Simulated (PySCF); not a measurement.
F$_{4}$Te, charge +1, doublet, at a GFN2-xTB geometry (a state made from the parent by changing its charge; the spin is typed, not shown lowest) (all electrons, no relativity).

PySCF was given this input:
```python
from pyscf import gto, scf, dft

mol = gto.M(
    atom='''
Te   -0.010619    0.002950    0.285052
F     1.148513    1.604090    0.113908
F     1.185321   -0.837462   -0.859619
F    -1.155039   -1.602277    0.061281
F    -1.117443    0.818604   -0.962539
''',
    basis='sto-3g',
    charge=1,
    spin=1,
    verbose=4,
)

mf = dft.UKS(mol)
mf.xc = 'tpss'
mf.kernel()
mf.analyze()
```

Question: What does this run give for the nuclear repulsion energy, number of basis functions, <S^2>?

Answer: 
| Property | Result |
|---|---|
| nuclear repulsion energy | 607.6122 Eh |
| number of basis functions | 47 |
| <S^2> | 0.758 |

The nuclear repulsion energy follows from the geometry and the number of basis functions from the basis set. Only <S^2> belongs to the state on which the SCF converged, which isn't shown to be the lowest.
